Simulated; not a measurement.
Ba XVII, 40 electrons, occupied as [Ar] 3d10 4s1 4p6 4d4 5s1 (not the ground configuration). Method: scalar-relativistic Kohn-Sham, PBE, spin-unpolarised, spherical densities, finite nucleus; Fermi nuclear charge, rms radius 4.8378 fm; computed with a radial shooting solver on a logarithmic mesh with Libxc functionals.

X-ray form factor f0, the Fourier transform of the density (f0(0) = 40):

| sin(theta)/lambda (1/angstrom) | f0 (electrons) |
|---|---|
| 0.05 | 39.835 |
| 0.1 | 39.351 |
| 0.15 | 38.574 |
| 0.2 | 37.548 |
| 0.25 | 36.322 |
| 0.3 | 34.953 |
| 0.4 | 31.995 |
| 0.5 | 29.028 |
| 0.6 | 26.274 |
| 0.8 | 21.739 |
| 1 | 18.432 |
| 1.25 | 15.412 |
| 1.5 | 12.979 |
| 2 | 9.072 |

The run behind this took 0.1 s on one thread (processor not recorded).
